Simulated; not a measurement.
Species: Os I. Configuration: [Xe] 4f14 5d6 6s1 6d1 (not the ground configuration).

All-electron calculation, Dirac Kohn-Sham, B86b exchange with PBE correlation, spin-unpolarised, spherical densities, point nucleus; open shells are shared between the two j in proportion to 2j + 1. Program: a radial shooting solver on a logarithmic mesh with Libxc functionals.

Energy parts (hartree):
| part | energy |
|---|---|
| total | -17282.7644 |
| kinetic | 19625.0923 |
| electron-nucleus | -43297.2073 |
| Hartree | 6731.3442 |
| exchange-correlation | -341.9936 |

Orbitals (lengths in bohr, moments of r in powers of bohr; r(90%) holds 90 % of the orbital's charge):
| orbital | occ. | eigenvalue (hartree) | r(90%) | small-component weight |
|---|---|---|---|---|
| 1s1/2 | 2 | -2711.414 | 0.0323 | 8.27e-02 |
| 2s1/2 | 2 | -472.0117 | 0.116 | 1.88e-02 |
| 2p1/2 | 2 | -451.8472 | 0.102 | 1.89e-02 |
| 2p3/2 | 4 | -395.5588 | 0.113 | 1.69e-02 |
| 3s1/2 | 2 | -109.9783 | 0.284 | 6.23e-03 |
| 3p1/2 | 2 | -100.9745 | 0.276 | 6.17e-03 |
| 3p3/2 | 4 | -88.69912 | 0.297 | 5.61e-03 |
| 3d3/2 | 4 | -73.64906 | 0.270 | 5.50e-03 |
| 3d5/2 | 6 | -70.99084 | 0.276 | 5.34e-03 |
| 4s1/2 | 2 | -23.35694 | 0.620 | 2.07e-03 |
| 4p1/2 | 2 | -19.58063 | 0.634 | 1.98e-03 |
| 4p3/2 | 4 | -16.69800 | 0.682 | 1.77e-03 |
| 4d3/2 | 4 | -10.51029 | 0.722 | 1.57e-03 |
| 4d5/2 | 6 | -9.97647 | 0.739 | 1.51e-03 |
| 5s1/2 | 2 | -3.54267 | 1.44 | 4.87e-04 |
| 5p1/2 | 2 | -2.38039 | 1.60 | 4.07e-04 |
| 4f5/2 | 6 | -2.14792 | 0.902 | 1.12e-03 |
| 4f7/2 | 8 | -2.04483 | 0.916 | 1.10e-03 |
| 5p3/2 | 4 | -1.93150 | 1.75 | 3.46e-04 |
| 5d3/2 | 2.4 | -0.43466 | 2.69 | 1.73e-04 |
| 5d5/2 | 3.6 | -0.39465 | 2.80 | 1.60e-04 |
| 6s1/2 | 1 | -0.37531 | 4.09 | 6.48e-05 |
| 6p1/2 | 0 | -0.18115 | 5.42 | 3.80e-05 |
| 6p3/2 | 0 | -0.14888 | 6.10 | 3.07e-05 |
| 7s1/2 | 0 | -0.06262 | 12.3 | 6.55e-06 |
| 6d3/2 | 0.4 | -0.02693 | 15.1 | 3.49e-06 |
| 6d5/2 | 0.6 | -0.02644 | 15.2 | 3.45e-06 |

The highest occupied level is 6d5/2 at -0.719 eV. The configuration is held as typed, so some empty levels lie below it. The density falls to 0.001 e/bohr^3 at r = 4.24 bohr. Summed over all electrons, <r^2> = 173.6 bohr^2, which gives a Langevin (diamagnetic) susceptibility term of -137 x 10^-6 cm^3/mol.

Cost: the calculation behind this needed 0.2 s of wall time on one thread (processor not recorded).
